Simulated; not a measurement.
Computed with an electronic-structure code on PBE0-D4/def2-TZVP structures; ΔE is electronic, products minus reactants. CCSD(T)/CBS adds triple-zeta CCSD(T) − MP2 to the extrapolated MP2 energy (def2 sets, frozen cores). DFT in def2-TZVPP. B3LYP here is the variant with VWN-RPA as its local correlation; programs differ in this. For Ga outer-core shells are correlated without core-valence functions, which leaves a few kJ/mol of doubt a bond. Scalar relativity is left out up to krypton. Each species was taken in one conformer, which may not be the lowest. Close contacts that the SMILES don't draw, and that count in the energies: S···Ga 2.67 Å in `[CH3][GaH][CH2]S`.

Reaction (formal exchange of groups at a Ga–C bond): `[CH3][GaH][CH2]S` + `C=NC(=C)C` → `C=[N][GaH][CH3]` + `C=C(C)CS`

`[CH3][GaH][CH2]S`:

Cartesian coordinates in Å:
```
C 0.317 0.023 -1.908
Ga 0.663 -0.334 -0.007
C -0.238 0.778 1.358
S -1.586 -0.471 1.423
H 1.183 0.521 -2.355
H -0.550 0.672 -2.038
H 0.149 -0.903 -2.461
H 1.526 -1.526 0.544
H 0.163 0.962 2.351
H -0.706 1.683 0.973
H -0.919 -1.406 2.120
```

`C=NC(=C)C`:

```xyz
12

C    -1.107   -1.687    0.017
N    -1.125   -0.436    0.168
C     0.080    0.277    0.157
C     1.074    0.000    1.002
C     0.093    1.416   -0.809
H    -2.042   -2.243    0.072
H    -0.183   -2.248   -0.171
H     1.967    0.612    1.027
H     0.990   -0.805    1.722
H    -0.750    2.083   -0.612
H    -0.020    1.051   -1.834
H     1.022    1.981   -0.738
```

`C=[N][GaH][CH3]`:

Cartesian coordinates in Å:
```
C 0.632 -2.283 -0.118
N 0.018 -1.271 0.263
Ga -0.181 0.434 0.855
C -0.465 1.814 -0.506
H 0.100 -3.201 -0.414
H 1.730 -2.344 -0.188
H -0.274 0.577 2.407
H -1.445 2.279 -0.382
H 0.285 2.602 -0.408
H -0.401 1.392 -1.509
```

`C=C(C)CS`:

Z-matrix (Å, degrees):
```
C
C 1 1.494
H 1 1.093 2 110.6
H 1 1.095 2 110.5 3 118.1
H 1 1.090 2 111.5 3 -121.3
C 2 1.496 1 116.8 3 -56.1
C 2 1.330 1 122.9 3 124.1
S 6 1.821 2 113.6 1 66.6
H 6 1.094 2 110.8 1 -49.7
H 6 1.090 2 111.2 1 -169.6
H 7 1.084 2 121.4 1 -0.3
H 7 1.085 2 121.4 1 179.5
H 8 1.343 6 96.1 2 59.7
```

| level | ΔE (kJ/mol) | difference from CCSD(T)/CBS |
| --- | --- | --- |
| PBE-D4 | -25.6 | 6.8 |
| r2SCAN-D4 | -27.4 | 5.0 |
| PBE0-D4 | -27.8 | 4.6 |
| B3LYP-D4 | -36.7 | -4.3 |
| ωB97X-V | -34.5 | -2.1 |
| ωB97M-V | -31.8 | 0.6 |
| B2PLYP | -37.2 | -4.8 |
| PBE | -26.2 | 6.2 |
| r2SCAN | -27.4 | 5.0 |
| PBE0 | -28.2 | 4.2 |
| B3LYP | -37.8 | -5.4 |
| HF/def2-TZVPP | -50.0 | -17.6 |
| MP2/def2-TZVPP | -32.7 | -0.3 |
| SCS-MP2/def2-TZVPP | -37.2 | -4.8 |
| CCSD/def2-TZVPP | -36.7 | -4.3 |
| CCSD(T)/def2-TZVPP | -33.4 | -1.0 |
| HF/def2-QZVPP | -51.1 | -18.7 |
| MP2/def2-QZVPP | -32.5 | -0.1 |
| SCS-MP2/def2-QZVPP | -37.4 | -5.0 |
| HF/CBS(def2) | -51.3 | -18.9 |
| MP2/CBS(def2) | -31.7 | 0.7 |
| CCSD/CBS(def2) | -35.7 | -3.3 |
| CCSD(T)/CBS | -32.4 | 0 |

Largest T1 diagnostic among the species: 0.015.

In def2-TZVPP, CCSD(T) changes the Hartree–Fock value by +16.5 kJ/mol (the triples alone add +3.3 kJ/mol) and MP2 changes it by +17.3 kJ/mol.

CCSD(T)/CBS has its own doubt, a few kJ/mol and more with outer-core shells, so smaller differences from it don't rank the levels.

Wall times of runs on species here (10 to 13 atoms): PBE-D4/def2-TZVPP single point (4 runs), 1.8 to 2.9 s each; B3LYP-D4/def2-TZVPP single point (4 runs), 2.9 to 6 s each; wB97X-V/def2-TZVPP single point (4 runs), 5.5 to 9.5 s each; B97M-V/def2-TZVPP single point, 11 s; PBE0-D4/def2-TZVP relaxation (4 runs), 16 to 55 s each; PBE0-D4/def2-TZVP vibrational analysis, 2.6 min. They ran on 4 threads of Arm Neoverse V1 or Arm Neoverse V2 (where recorded). Some hosts were shared, and the program was a development build.
